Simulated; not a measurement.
The numbers below are computed, except where a source is named.
Initial-state core-level shifts of the radon ion Rn+ when its valence configuration changes from [Hg] 6p5. Level of theory: Dirac Kohn-Sham, PBE, spin-unpolarised, spherical densities, finite nucleus; open shells are shared between the two j in proportion to 2j + 1; Fermi nuclear charge, rms radius 5.6915 fm (a radial shooting solver on a logarithmic mesh with Libxc functionals). Shifts are changes of the shell-averaged eigenvalues in eV (positive: less bound); the change of the density at the nucleus, which sets a Mossbauer isomer shift, is in e/bohr^3, on a base of 3.76e+06.

| valence | 3p | 4s | 4d | 5s | density at nucleus |
|---|---|---|---|---|---|
| [Xe] 4f14 5d9 6s2 6p6 | -7.261 | -7.055 | -7.021 | -6.259 | +152.4 |
| [Xe] 4f13 5d10 6s2 6p6 | -28.018 | -23.895 | -22.321 | -11.475 | +494.0 |
| [Xe] 4f14 5d10 6s1 6p6 | -1.715 | -1.715 | -1.709 | -1.673 | -537.3 |
| [Xe] 4f14 5d10 6s1.5 6p5.5 | -0.863 | -0.863 | -0.860 | -0.842 | -266.0 |
| [Xe] 4f13.5 5d10 6s2 6p5.5 | -13.901 | -11.887 | -11.106 | -5.727 | +244.5 |

Run times: 6 timed runs behind this needed 0.18 to 0.2 s of wall time each (median 0.19 s), on one thread (processor not recorded).
